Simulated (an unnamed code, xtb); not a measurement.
## Relative energy of two structures of C2HGaS

Structure a: a singlet given by its coordinates. Structure b: `SC#[C][Ga]`, a singlet. Both are isolated molecules in the gas phase, relaxed with PBE0-D3(BJ)/def2-SVP.

a (Å):

```xyz
5

C    -1.0387   -0.1045    0.2246
C    -0.3073   -0.0125   -0.7766
Ga    1.3578   -0.5451    0.7512
S     1.0712   -0.0273   -1.6982
H    -1.8821   -0.1158    0.8937
```

Close contacts (Å): C1–C2 1.24, C1–Ga3 2.49, C2–Ga3 2.32, C2–S4 1.66, Ga3–S4 2.52, C1–H5 1.08.

b (Å):

| atom | x (Å) | y (Å) | z (Å) |
| --- | --- | --- | --- |
| C | -0.2347 | 0.0776 | 0.0122 |
| C | -0.1929 | 1.1971 | 0.5299 |
| Ga | -0.1242 | 3.0173 | 1.3698 |
| S | -0.2324 | -1.3987 | -0.8005 |
| H | -0.8361 | -2.1257 | 0.1703 |

**Question.** Estimate which is lower in electronic energy at CCSD(T)/def2-TZVP, and by roughly how much.

**Answer.** The CCSD(T)/def2-TZVP calculation puts structure a lower, by 1.056 eV.

The same difference at several levels:

```
               level              geometry  E(b) − E(a) (eV)  departure from the last row (eV)  job, with rough time for the two
PBE0-D3(BJ)/def2-SVP  PBE0-D3(BJ)/def2-SVP              +1.133                            +0.077                optimisation, 64 s
        HF/def2-TZVP  PBE0-D3(BJ)/def2-SVP              +0.699                            −0.357           part of the CCSD(T) run
       MP2/def2-TZVP  PBE0-D3(BJ)/def2-SVP              +1.209                            +0.153           part of the CCSD(T) run
   CCSD(T)/def2-TZVP  PBE0-D3(BJ)/def2-SVP              +1.056                                               single point, 1.7 min
```

The levels shown agree on the order. The largest departure from CCSD(T)/def2-TZVP is that of HF/def2-TZVP, 0.357 eV. Levels run at GFN2-xTB geometries aren't shown.

With harmonic frequencies from PBE0-D3(BJ)/def2-SVP (ideal gas, rigid rotor, one conformer each, 298.15 K, 1 atm): the zero-point term adds −0.056 eV; ΔH is +1.017 and ΔG +0.985 eV.

The correlated steps freeze 16 core orbitals; the filled d shell of Ga is correlated, in a basis made for valence electrons. Mirror images aren't counted in ΔG. Codes used: unnamed code; the last row on 1 thread of Intel(R) Xeon(R) Platinum 8259CL CPU @ 2.50GHz (Skylake/Cascade Lake) on a shared host.

Cost: 12 timed runs behind this (inputs of 5 atoms), on one thread of Intel Xeon Platinum 8259CL (Skylake/Cascade Lake). The machines were shared with other jobs. The unnamed code was a development build.
